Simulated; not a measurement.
Geometry optimisation, RKS PBE0-D4/STO-3G.

input.yaml

```yaml
crystal:
  periodic: [false, false, false]
  atoms:
    - { symbol: B, position_ang: [-1.2549, -2.1091, -0.6561] }
    - { symbol: C, position_ang: [-0.8342, -0.7244, -1.3796] }
    - { symbol: C, position_ang: [-0.7793, 0.4044, -0.3934] }
    - { symbol: C, position_ang: [0.416, 0.6867, 0.3706] }
    - { symbol: C, position_ang: [1.621, -0.1284, 0.2335] }
    - { symbol: C, position_ang: [0.2689, 1.8325, 1.355] }
    - { symbol: H, position_ang: [-2.306, -2.5588, -0.9628] }
    - { symbol: H, position_ang: [-0.6023, -2.5442, 0.1674] }
    - { symbol: H, position_ang: [0.1392, -0.8666, -1.8577] }
    - { symbol: H, position_ang: [-1.5833, -0.4552, -2.1249] }
    - { symbol: H, position_ang: [-1.6486, 1.0125, -0.2318] }
    - { symbol: H, position_ang: [2.4062, 0.2349, 0.9895] }
    - { symbol: H, position_ang: [1.3741, -1.167, 0.4408] }
    - { symbol: H, position_ang: [2.0123, 0.0023, -0.7532] }
    - { symbol: H, position_ang: [0.0479, 2.7472, 0.8213] }
    - { symbol: H, position_ang: [-0.5306, 1.6584, 2.1138] }
    - { symbol: H, position_ang: [1.2346, 1.9744, 1.9078] }
basis:
  gaussian: { orbitals: STO-3G }
hamiltonian:
  xc: pbe0
  dispersion: d4
relax:
  f_tol: 0.02
  max_steps: 40
scf:
  lower_state_search: "off"
```

Command:

```bash
$ dft run input.yaml --threads 1 --pin off --max-ram 2048MiB --backend cpu --events-out ev --progress --plain --runs-dir out
```

Task: Where does it end, and by what steps?

Result: The forces met the threshold. The force dipped under the threshold on the way, but the program's further checks kept it going. Limits of this set-up: minimal basis. After 29 steps the energy has fallen by 1.056 eV; H7 moved furthest, 1.36 Å.

```json
{"step": "0", "energy less start (eV)": "0.0000", "largest force component (eV/Å)": "7.556", "accepted": "yes"}
{"step": "2", "energy less start (eV)": "-0.6734", "largest force component (eV/Å)": "1.201", "accepted": "yes"}
{"step": "4", "energy less start (eV)": "-0.7241", "largest force component (eV/Å)": "0.684", "accepted": "no"}
{"step": "6", "energy less start (eV)": "-0.7943", "largest force component (eV/Å)": "0.135", "accepted": "yes"}
{"step": "8", "energy less start (eV)": "-0.8481", "largest force component (eV/Å)": "0.497", "accepted": "yes"}
{"step": "10", "energy less start (eV)": "-0.8722", "largest force component (eV/Å)": "1.134", "accepted": "no"}
{"step": "12", "energy less start (eV)": "-0.9323", "largest force component (eV/Å)": "0.241", "accepted": "yes"}
{"step": "14", "energy less start (eV)": "-0.9633", "largest force component (eV/Å)": "0.422", "accepted": "yes"}
{"step": "16", "energy less start (eV)": "-0.9921", "largest force component (eV/Å)": "0.402", "accepted": "yes"}
{"step": "18", "energy less start (eV)": "-1.0055", "largest force component (eV/Å)": "0.768", "accepted": "no"}
{"step": "20", "energy less start (eV)": "-1.0385", "largest force component (eV/Å)": "0.245", "accepted": "yes"}
{"step": "22", "energy less start (eV)": "-0.8557", "largest force component (eV/Å)": "3.309", "accepted": "no"}
{"step": "24", "energy less start (eV)": "-1.0264", "largest force component (eV/Å)": "0.510", "accepted": "no"}
{"step": "26", "energy less start (eV)": "-1.0550", "largest force component (eV/Å)": "0.143", "accepted": "no"}
{"step": "28", "energy less start (eV)": "-1.0557", "largest force component (eV/Å)": "0.012", "accepted": "yes"}
{"step": "29", "energy less start (eV)": "-1.0558", "largest force component (eV/Å)": "0.016", "accepted": "yes"}
```

```xyz
17
Properties=species:S:1:pos:R:3
B -1.154 -1.476 -0.501
C -0.686 -0.681 -1.758
C -0.664 0.399 -0.680
C 0.267 0.502 0.311
C 1.583 -0.266 0.343
C 0.079 1.504 1.446
H -2.276 -1.456 -0.171
H -0.394 -2.141 0.084
H 0.297 -0.908 -2.179
H -1.419 -0.441 -2.534
H -1.547 1.045 -0.617
H 2.419 0.451 0.324
H 1.667 -0.848 1.271
H 1.679 -0.946 -0.510
H -0.881 2.027 1.359
H 0.117 0.989 2.417
H 0.892 2.246 1.434
```

Whether the end is a true minimum wasn't checked by a vibrational analysis.

Run time: 46 s on 1 thread of Intel(R) Xeon(R) 6975P-C (Granite Rapids) (shared host), peak memory 0.12 GiB.
